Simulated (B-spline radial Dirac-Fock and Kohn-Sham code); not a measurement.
ΔSCF core binding energies without Breit or QED terms, calculated with a radial finite-basis atomic code.

A sound run for neutral nobelium in the configuration [Rn] 5f14 7s2: The ground state converged in 14 iterations, with total energy -36740.79901 Ha, virial ratio 1.76629 and highest orbital energy -5.70 eV. ΔSCF binding energies: K (1s) 150269.4 eV, L3 (2p3/2) 21937.0 eV, M5 (3d5/2) 4757.5 eV.

A second run, with one unsound setting: The ground state had not converged after 68 iterations, with total energy -36740.35365 Ha, virial ratio 1.76839 and highest orbital energy -6.19 eV. ΔSCF binding energies: K (1s) 150257.7 eV, L3 (2p3/2) 21925.2 eV, M5 (3d5/2) 4745.7 eV (not all states converged, so these are not final).

```
iter   energy (Ha)        error
   1   -36736.28658964  5.56e+00
   2   -36652.64640103  1.15e+00
   3   -36653.14178650  1.14e+00
   4   -36653.64258404  1.13e+00
   5   -36708.39801696  7.47e-01
   6   -36738.47343979  3.71e-01
   7   -36738.55067639  3.68e-01
   8   -36738.62372325  3.64e-01
   9   -36738.69308928  3.61e-01
  17   -36739.14893749  3.36e-01
  25   -36739.48327727  3.14e-01
  33   -36739.73819575  2.93e-01
  41   -36739.93688021  2.74e-01
  49   -36740.09402154  2.56e-01
  57   -36740.21963307  2.40e-01
  65   -36740.32086058  2.25e-01
  68   -36740.35365451  2.21e-01
```

**Question.** Which fault fits the second run best?
A. damping too heavy
B. spline order too low
C. overfilled shell
D. too few quadrature points

**Answer.** A. The input had damp = 0.995; ndamp = 100: damp is so close to 1 that the orbitals hardly move in each step.
